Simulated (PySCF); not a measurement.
**Hs⁷¹⁺: ionisation energy**

Hs⁷¹⁺ [Kr] 4d1 (2D) → Hs⁷²⁺ [Kr] (1S), as a difference of total energies. Calculation: PySCF 2.14, in an even-tempered Gaussian basis (17 s from 13 bohr⁻², ratio 2.5; 11 p from 17 bohr⁻², ratio 2.5; 8 d from 17 bohr⁻², ratio 2.5; 4 f from 67 bohr⁻², ratio 2.7; 3 g from 100 bohr⁻², ratio 2.7); the non-relativistic Hamiltonian (point nucleus). Correlated levels: outer shells: [Ar] 3d10 frozen; virtual orbitals above 40 to 60 times the deepest correlated orbital energy dropped. The calculations carry no spin-orbit coupling.

```csv
method,ionisation energy (eV)
UHF,5173.3
LDA,5177.5
PBE,5177.6
PBE0,5177.0
r2SCAN,5176.0
TPSS,5177.0
MN15,5186.5
MP2 (outer shells),5172.2
SCS-MP2 (outer shells),5172.3
```

A first-order spin-orbit estimate (lowest level to lowest level, LS coupling) adds 66.843 eV.

All relativistic terms are absent from these numbers, so their closeness to the reference says little about the methods.

First order in ζ underestimates the shift of j = l − 1/2 levels at high Z.

For comparison: 5310 ± 60 eV (theoretical estimate listed by NIST; NIST Atomic Spectra Database, ionization energies).
